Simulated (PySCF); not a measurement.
C2H2BBrN2.
SMILES: `C#[N+][B@H-](Br)C#N`

The calculation used PBE0-D3(BJ)/def2-SVP geometry optimisation, gas phase (PySCF).

Take the most abundant isotopes and a rigid rotor. 

Problem. Give the principal moments of inertia and the rotational constants in MHz.

Solution. Ia = 184.04, Ib = 294.05, Ic = 455.88 u·Å²; 505379 MHz·u·Å²/I gives A = 2746, B = 1719, C = 1109 MHz.

Problem. Classify the top.

Solution. An asymmetric top; Ray's κ = -0.255.

Problem. What does the inertial defect say?

Solution. Not planar: Δ = Ic − Ia − Ib = -22.21 u·Å². For a rigid frame Δ = −2 Σ m c², so Σ m c² = 11.11 u·Å² lies off the ab plane: 3.89 from hydrogen and 7.22 from heavier atoms. The atom farthest from that plane is 1.86 Å away.

Problem. Give the coordinates in the principal-axis frame, origin at the centre of mass.

Solution. The sense of each axis is arbitrary; atoms in the order of the calculation.
```csv
atom,mass (u),a (Å),b (Å),c (Å)
C1,12.000,1.606,2.340,0.259
N2,14.003,1.213,1.337,-0.126
B3,11.009,0.639,-0.013,-0.652
Br4,78.918,-1.229,-0.110,0.055
C5,12.000,1.581,-1.143,-0.105
N6,14.003,2.289,-1.975,0.284
H7,1.008,1.967,3.292,0.626
H8,1.008,0.660,0.083,-1.861
```

Problem. Where do the levels up to J = 5 lie, in MHz?

Solution. Above 0(0,0):
J = 1: 1(0,1) 2827, 1(1,1) 3855, 1(1,0) 4465
J = 2: 2(0,2) 8280, 2(1,2) 8899, 2(1,1) 10729, 2(2,1) 13811, 2(2,0) 14013
J = 3: 3(0,3) 16067, 3(1,3) 16355, 3(1,2) 19971, 3(2,2) 22293, 3(2,1) 23190, 3(3,1) 29066, 3(3,0) 29110
J = 4: 4(0,4) 26029, 4(1,4) 26140, 4(1,3) 31951, 4(2,3) 33441, 4(2,2) 35677, 4(3,2) 40679, 4(3,1) 40969, 4(4,1) 49752, 4(4,0) 49760
J = 5: 5(0,5) 38156, 5(1,5) 38195, 5(1,4) 46343, 5(2,4) 47133, 5(2,3) 51317, 5(3,3) 55173, 5(3,2) 56176, 5(4,2) 64333, 5(4,1) 64402, 5(5,1) 75917, 5(5,0) 75918
The levels of one J sum to (2J + 1)J(J + 1)(A + B + C)/3.

Problem. Predict some low-J microwave lines.

Solution. The dipole components are |μa| = 1.83 D, |μb| = 8.32 D, |μc| = 0.48 D. Intensities carry the squares of the components, which stand as 0.05 : 1.00 : 0.00 (a : b : c). Some of the stronger lines:

```
type  branch         J(Ka,Kc)    MHz  lower level (cm⁻¹)
   b       Q  1(1,0) ← 1(0,1)   1637               0.094
   b       Q  2(2,0) ← 2(1,1)   3284               0.358
   b       Q  3(1,2) ← 3(0,3)   3904               0.536
   b       R  2(0,2) ← 1(1,1)   4425               0.129
   b       Q  2(2,1) ← 2(1,2)   4912               0.297
   b       Q  4(3,1) ← 4(2,2)   5292               1.190
   b       R  4(2,2) ← 3(3,1)   6612               0.970
   b       R  3(1,3) ← 2(0,2)   8075               0.276
   b       Q  5(1,4) ← 5(0,5)   8186               1.273
   b       Q  4(4,0) ← 4(3,1)   8791               1.367
   b       R  2(2,1) ← 1(1,0)   9347               0.149
   b       R  3(2,1) ← 2(1,2)  14291               0.297
   b       R  5(2,4) ← 4(1,3)  15182               1.066
   b       R  5(5,1) ← 4(4,0)  26157               1.660
```

No PBE0-D3(BJ)/def2-SVP frequencies stand behind this structure, so it isn't proved a minimum. Constants of a rigid frame at the computed geometry: no zero-point averaging, no centrifugal distortion. Quadrupole hyperfine structure (11B, 14N, 79Br) is left out.

The run took 51 s on Arm Neoverse N1, one thread, no GPU, shared host with 64 logical CPUs at a one-minute load of 50, and the process peaked at 0.45 GiB of memory. This is the geometry optimisation.
